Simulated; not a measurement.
Results of a calculation; reference values are marked as such.
Species: the protactinium ion Pa4+. Configuration: [Rn] 5f1. Code: a radial shooting solver on a logarithmic mesh with Libxc functionals. Model: scalar-relativistic Kohn-Sham, exchange-only LDA, spin-polarised, spherical densities, point nucleus; open shells are filled with parallel spins first (spin-orbit coupling, left out, can overturn this in heavy ions).

Unscreened Slater integrals over Kohn-Sham orbitals (eV). They are taken over the spin-up orbitals. Empty in this configuration: 6d.

| integral | value |
|---|---|
| F0(5f,5f) | 17.750 |
| F2(5f,5f) | 8.8818 |
| F4(5f,5f) | 5.7853 |
| F6(5f,5f) | 4.2378 |
| F0(5f,6p) | 15.151 |
| F2(5f,6p) | 7.1361 |
| G2(5f,6p) | 5.0979 |
| G4(5f,6p) | 3.7409 |
| F0(5f,6s) | 16.985 |
| G3(5f,6s) | 5.7808 |
| F0(5f,5d) | 20.996 |
| F2(5f,5d) | 9.7422 |
| F4(5f,5d) | 6.1915 |
| G1(5f,5d) | 11.316 |
| G3(5f,5d) | 6.9678 |
| G5(5f,5d) | 4.9615 |
| F0(5f,6d) | 12.086 |
| F2(5f,6d) | 4.6349 |
| F4(5f,6d) | 2.6288 |
| G1(5f,6d) | 2.8665 |
| G3(5f,6d) | 2.2051 |
| G5(5f,6d) | 1.6815 |
| F0(6p,6p) | 13.819 |
| F2(6p,6p) | 7.6060 |
| F0(6p,6s) | 14.940 |
| G1(6p,6s) | 9.4330 |
| F0(6p,5d) | 16.732 |
| F2(6p,5d) | 5.7604 |
| G1(6p,5d) | 1.7635 |
| G3(6p,5d) | 1.6826 |
| F0(6p,6d) | 11.496 |
| F2(6p,6d) | 5.7378 |
| G1(6p,6d) | 6.3112 |
| G3(6p,6d) | 4.0230 |
| F0(6s,6s) | 16.552 |
| F0(6s,5d) | 19.398 |
| G2(6s,5d) | 3.4752 |
| F0(6s,6d) | 12.007 |
| G2(6s,6d) | 3.2661 |
| F0(5d,5d) | 27.058 |
| F2(5d,5d) | 14.352 |
| F4(5d,5d) | 9.7685 |
| F0(5d,6d) | 12.842 |
| F2(5d,6d) | 3.1884 |
| F4(5d,6d) | 1.4298 |
| G0(5d,6d) | 0.61066 |
| G2(5d,6d) | 0.80345 |
| G4(5d,6d) | 0.69071 |
| F0(6d,6d) | 10.202 |
| F2(6d,6d) | 5.5782 |
| F4(6d,6d) | 3.8002 |

Derived for the open shells (J is the average intra-shell exchange parameter used in DFT+U). 5f: F4/F2 = 0.651, F6/F2 = 0.477, J = (286 F2 + 195 F4 + 250 F6)/6435 = 0.7347 eV.

Run time: the run behind this took 0.39 s of wall time on one thread (processor not recorded).
